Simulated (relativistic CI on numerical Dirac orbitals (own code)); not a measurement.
# Crystal-field levels of Fm⁴⁺, 5f10

Calculated by Dirac-Coulomb-Breit CI, orbitals from a KLI potential per configuration, QED by a radiative potential, valence Slater integrals scaled by 0.8, one configuration in a parametric crystal field (own radial code).

Field parameters in Wybourne normalisation; cubic f-shell fields have B⁴₄ = √(5/14) B⁴₀ and B⁶₄ = −√(7/2) B⁶₀. The field is a parameter set, without covalency.

S is read from ⟨S²⟩ = S(S + 1).

Levels (cm⁻¹, degeneracy): 0 (2), 33 (3), 557 (3), 629 (1), 813 (3), 963 (2), 1292 (3), 11806 (3), 12035 (3), 12353 (3), 12405 (2), 13187 (2).

Problem. Which field gives this pattern?
A. Oh, B40 = 7920, B60 = 360 cm⁻¹
B. Oh, B40 = -10110, B60 = 1480 cm⁻¹
C. Oh, B40 = 1170, B60 = 2090 cm⁻¹

Solution. C. Oh, B40 = 1170, B60 = 2090 cm⁻¹, ground level with S = 1.78.
